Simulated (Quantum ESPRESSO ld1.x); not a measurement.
Species: the radon ion Rn4+. Configuration: [Hg] 6p2. Method: Dirac Kohn-Sham, Wu-Cohen GGA, spin-unpolarised, spherical densities, point nucleus; open shells fill j = l - 1/2 first; computed with ld1.x of Quantum ESPRESSO 7.5.

Unscreened Slater integrals over Kohn-Sham orbitals (cm^-1). Large and small components are both included. Empty in this configuration: 6p3/2.

\begin{tabular}{lr}
integral & value \\ \hline
F0(6p1/2,6p1/2) & 100930 \\
F0(6p1/2,6s1/2) & 106240 \\
G1(6p1/2,6s1/2) & 72836 \\
F0(6p1/2,5d5/2) & 120520 \\
G3(6p1/2,5d5/2) & 16624 \\
F0(6p1/2,5d3/2) & 121130 \\
G1(6p1/2,5d3/2) & 17546 \\
F0(6p1/2,6p3/2) & 95996 \\
G2(6p1/2,6p3/2) & 51130 \\
F0(6s1/2,6s1/2) & 112850 \\
F0(6s1/2,5d5/2) & 131840 \\
G2(6s1/2,5d5/2) & 26698 \\
F0(6s1/2,5d3/2) & 132650 \\
G2(6s1/2,5d3/2) & 24342 \\
F0(6s1/2,6p3/2) & 100250 \\
G1(6s1/2,6p3/2) & 61263 \\
F0(5d5/2,5d5/2) & 182560 \\
F2(5d5/2,5d5/2) & 96533 \\
F4(5d5/2,5d5/2) & 65195 \\
F0(5d5/2,5d3/2) & 185330 \\
F2(5d5/2,5d3/2) & 97885 \\
G2(5d5/2,5d3/2) & 97677 \\
G4(5d5/2,5d3/2) & 65997 \\
F0(5d5/2,6p3/2) & 111370 \\
F2(5d5/2,6p3/2) & 37776 \\
G1(5d5/2,6p3/2) & 12523 \\
G3(5d5/2,6p3/2) & 11639 \\
F0(5d3/2,5d3/2) & 188260 \\
F2(5d3/2,5d3/2) & 99505 \\
F0(5d3/2,6p3/2) & 111870 \\
F2(5d3/2,6p3/2) & 36736 \\
G1(5d3/2,6p3/2) & 11292 \\
G3(5d3/2,6p3/2) & 10770 \\
F0(6p3/2,6p3/2) & 91964 \\
F2(6p3/2,6p3/2) & 50847 \\
\end{tabular}

Run time: the run behind this took 2.1 s of wall time on one thread (processor not recorded).
